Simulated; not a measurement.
All-electron atom: Fm73+ in [Ar] 3d9 (the NIST ground configuration).

Method: Dirac Kohn-Sham, PBEsol, spin-unpolarised, spherical densities, point nucleus; open shells are shared between the two j in proportion to 2j + 1; computed with a radial shooting solver on a logarithmic mesh with Libxc functionals.

Energy parts (Ry):
part                        energy
total                  -59107.0901
kinetic                 79096.5682
electron-nucleus      -145332.2635
Hartree                  7824.7216
exchange-correlation     -696.1163

Orbitals (lengths in bohr, moments of r in powers of bohr; r(max) is where P^2 peaks; r(90%) holds 90 % of the orbital's charge):
| orbital | occ. | eigenvalue (Ry) | r(max) | r(90%) | small-component weight |
|---|---|---|---|---|---|
| 1s1/2 | 2 | -10867.43 | 0.006887 | 0.0224 | 1.56e-01 |
| 2s1/2 | 2 | -2403.034 | 0.04237 | 0.0785 | 3.76e-02 |
| 2p1/2 | 2 | -2337.412 | 0.02944 | 0.0674 | 3.77e-02 |
| 2p3/2 | 4 | -1904.035 | 0.03945 | 0.0824 | 3.07e-02 |
| 3s1/2 | 2 | -880.2916 | 0.1189 | 0.186 | 1.37e-02 |
| 3p1/2 | 2 | -852.2615 | 0.1094 | 0.178 | 1.36e-02 |
| 3p3/2 | 4 | -744.2376 | 0.1281 | 0.203 | 1.16e-02 |
| 3d3/2 | 3.6 | -704.5208 | 0.09731 | 0.180 | 1.14e-02 |
| 3d5/2 | 5.4 | -683.2158 | 0.1021 | 0.186 | 1.10e-02 |
| 4s1/2 | 0 | -444.7917 | 0.2474 | 0.351 | 6.54e-03 |
| 4p1/2 | 0 | -432.5446 | 0.2409 | 0.346 | 6.46e-03 |
| 4p3/2 | 0 | -392.9734 | 0.2690 | 0.380 | 5.81e-03 |

The highest occupied level is 3d5/2 at -9295.6 eV. Summed over all electrons, <r^2> = 0.3278 bohr^2, which gives a Langevin (diamagnetic) susceptibility term of -0.26 x 10^-6 cm^3/mol. The density falls to 0.001 e/bohr^3 at r = 0.46 bohr.

Run time: the run behind this took 0.09 s on one thread (processor not recorded).
